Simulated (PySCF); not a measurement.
Trends in electronic spectra. Theory: TDDFT wB97X-D/def2-SVPD, vertical, gas phase, core orbitals frozen in the response (PySCF 2.14.0, density-fitted response routines). Geometries: GFN2-xTB; one conformer of each isolated species. Triplets are in the Tamm–Dancoff approximation. 'Strongest' means the level of largest summed f among the lowest 8 singlets; it needn't be the same kind of state in each.

Question: Rank by computed lowest triplet energy, highest first.
A. `Clc1csc2cc[nH]c12`
B. `c1nn(C=C)c(p1)OC`
C. `O=C=PC1=CCCC1`
D. `C[C@@H](F)[C@H](F)C(=O)Cl`

Answer: D (4.54 eV), B (3.77 eV), A (3.49 eV), C (2.36 eV).

| SMILES | T1 (eV) | HOMO (eV) | strongest (eV) | α (au) | LUMO (eV) | S1 mainly |
| --- | --- | --- | --- | --- | --- | --- |
| C[C@@H](F)[C@H](F)C(=O)Cl | 4.54 | -10.85 | 7.62 | 65.8 | 0.12 | H→L (95%) |
| C=Cn1ncpc1OC | 3.77 | -8.32 | 6.11 | 104.7 | 0.72 | H→L (93%) |
| Clc1csc2cc[nH]c12 | 3.49 | -7.82 | 5.17 | 105.6 | 1.13 | H→L (95%) |
| O=C=PC1=CCCC1 | 2.36 | -7.91 | 5.99 | 97.4 | -0.06 | H→L (94%) |

H and L stand for HOMO and LUMO.

- `C[C@@H](F)[C@H](F)C(=O)Cl`: S1 has the pattern of n→π* at C=O.
- `C=Cn1ncpc1OC`: Löwdin shares by element: HOMO phosphorus 38%, carbon 25% or more, nitrogen 10% or more (atoms not listed hold the other 27%); LUMO carbon 50% or more, phosphorus 12% (atoms not listed hold the other 38%).
- `Clc1csc2cc[nH]c12`: Löwdin shares by element: HOMO carbon 61% or more (atoms not listed hold the other 39%); LUMO carbon 52% or more, sulfur 15% (atoms not listed hold the other 34%).
- `O=C=PC1=CCCC1`: Löwdin shares by element: HOMO carbon 48% or more, phosphorus 29% (atoms not listed hold the other 23%); LUMO carbon 46% or more, oxygen 28%, phosphorus 22%.

Cost: 4 timed runs behind this (TDDFT wB97X-D/def2-SVPD; inputs of 13 to 16 atoms) took 46 s to 2.4 min of wall time each, on one thread of Arm Neoverse V1 (where recorded). Some hosts were shared, so the times are rough.
